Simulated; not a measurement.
Reaction (silylene formation by 1,1-elimination): `C=C[SiH2]Cl` → `C=C` + `[SiH]Cl`

Isolated molecules relaxed with PBE0-D4/def2-TZVP; ΔE leaves out vibrations. CCSD(T)/CBS adds triple-zeta CCSD(T) − MP2 to the extrapolated MP2 energy (def2 sets, frozen cores). This one scheme is used for every species. Functionals use def2-TZVPP. Each species was taken in one conformer, which may not be the lowest.

```json
{"species": "`C=C[SiH2]Cl`", "PBE energy (Eh)": "-828.53838"}
{"species": "`C=C`", "PBE energy (Eh)": "-78.50160"}
{"species": "`[SiH]Cl`", "PBE energy (Eh)": "-749.96527"}
```

Question: Work out ΔE.

Answer: ΔE = (-78.50160) + (-749.96527) − (-828.53838) = 0.07151 Eh = +187.7 kJ/mol. CCSD(T)/CBS gives +202.0 kJ/mol.

Largest T1 diagnostic among the species: 0.013.

In def2-TZVPP, CCSD(T) changes the Hartree–Fock value by +7.1 kJ/mol (the triples alone add +2.5 kJ/mol) and MP2 changes it by +27.0 kJ/mol. From PBE to PBE0 (25 % exact exchange), in def2-TZVPP and without D4, ΔE moves by +14.3 kJ/mol.

Wall times of runs on species here (3 to 9 atoms): PBE0-D4/def2-TZVPP single point (3 runs), 0.5 to 4.2 s each; PBE0-D4/def2-TZVP vibrational analysis (3 runs), 11 s to 2.8 min each. They ran on 2 threads of AMD EPYC 7R13 (where recorded). Some hosts were shared, and the program was a development build.
